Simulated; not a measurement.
`[AlH2][O][GaH2]`. The species carries charge 0 and has multiplicity 1.

```csv
atom,x (Å),y (Å),z (Å)
Al1,-0.274,1.101,1.255
O2,-0.005,0.012,0.012
Ga3,0.283,-1.139,-1.299
H4,-0.258,0.571,2.748
H5,-0.535,2.620,0.892
H6,1.772,-1.316,-1.735
H7,-0.984,-1.848,-1.874
```

(1) What are the harmonic wavenumbers in cm⁻¹ at PBE0-D4/def2-TZVP (finite differences of forces, unscaled)? (Estimate.)

(2) Is this a minimum?

(3) Give the ideal-gas thermochemistry at 298.15 K and 1 bar (rigid rotor, harmonic oscillator; point group C2v, symmetry number 2).

(4) Rotational constants (cm⁻¹)?

Answers

(1) The calculation gave: 63, 77, 122, 423, 530, 554, 619, 625, 730, 796, 1062, 1928, 1930, 1999, 2001.

(2) Yes, all 15 modes are real.

(3) Zero-point energy 80.5 kJ/mol; H(298) − E = 99.5 kJ/mol; entropy 328.0 J/(mol·K), of which translation 168.2, rotation 97.9, vibration 61.9; G(298) − E = 1.7 kJ/mol. Modes under 100 cm⁻¹ are hindered rotations or soft bends, so the harmonic entropy is rough.

(4) 2.141, 0.0626, 0.06257.

Wall times of runs on this molecule (7 atoms): PBE0-D4/def2-TZVP relaxation, 23 s; PBE0-D4/def2-TZVP vibrational analysis, 65 s. They ran on 2 threads of Arm Neoverse V2. The hosts were shared, and the program was a development build.
